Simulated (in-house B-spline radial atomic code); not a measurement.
**PBE excitations of the tennessine ion Ts⁵⁺**

Method: PBE. Computed with a B-spline radial code for spherical atoms: linear response of the closed shell [Rn] 5f14 6d10 7s2 with the functional's adiabatic kernel; scalar-relativistic (spin-free one-electron X2C), finite nucleus, no spin-orbit coupling, no double excitations, S, P, D and F terms only; shells from n = 5 respond. Only terms of natural parity with L up to 3 were computed.

The configuration is carried over from the isoelectronic series.

Spin-orbit coupling is strong here, so these LS terms don't match observed levels.

Command:
```bash
python run_td.py task.json out
```
Settings (radii: box in bohr, nucleus in fm):
```
Z                        117
electrons                112
configuration            [Rn] 5f14 6d10 7s2
hamiltonian              x2c
method                   pbe,pbe
box_radius               16.35
rms_radius               6.1289
intervals                69
```

Cost of the run: 5.1 s on 1 thread of Arm Neoverse N1, with other jobs on the host.

The lowest states, in the order of their Tamm-Dancoff energies; the method's threshold (minus the highest occupied level) is 71.54 eV. Labels give the largest channel, * marks a mixed state, and oscillator strengths are full-response dipole values. Semilocal kernels can invert the small singlet-triplet splittings of Rydberg terms. Energies in eV:

| state | full response | Tamm-Dancoff | oscillator strength |
| --- | --- | --- | --- |
| 7s → 7p 3P | ? | ? | - |
| 7s → 7p 1P | 24.234 | 24.496 | 1.35 |
| 6d → 7p 3P | 30.98 | 31.01 | - |
| 6d → 7p 3F | 31.07 | 31.10 | - |
| 6d → 7p 1F | 31.73 | 31.73 | - |
| 6d → 7p 1P | 33.05 | 33.23 | 1.66 |
| 7s → 6f 3F | ? | ? | - |
| 7s → 8s 3S | 39.09 | 39.09 | - |
| 7s → 8s 1S | 39.73 | 39.77 | - |
| 7s → 6f 1F | 40.09 | 40.11 | - |
| 7s → 7d 3D | 40.21 | 40.21 | - |
| 7s → 7d 1D | 40.59 | 40.60 | - |
| 7s → 8p 3P | 46.81 | 46.83 | - |
| 7s → 8p 1P | 47.11 | 47.11 | 0.074 |
| 6d → 6f 3P | 47.68 | 47.71 | - |
| 6d → 6f 3F | 48.17 | 48.19 | - |

Where does 7s → 6f 3F lie?

At 38.95 eV in full response, 38.98 eV in Tamm-Dancoff.

Where does 7s → 7p 3P lie?

At 21.858 eV in full response, 21.904 eV in Tamm-Dancoff.

How large is the singlet-triplet splitting of 7s → 7p (P terms) in Tamm-Dancoff?

2.59 eV, from the unrounded values.

What polarisabilities and dispersion coefficient does the method give?

Dipole 5.824 bohr³, quadrupole 11.08 bohr⁵, C6 41.62 hartree·bohr⁶ for two such species.
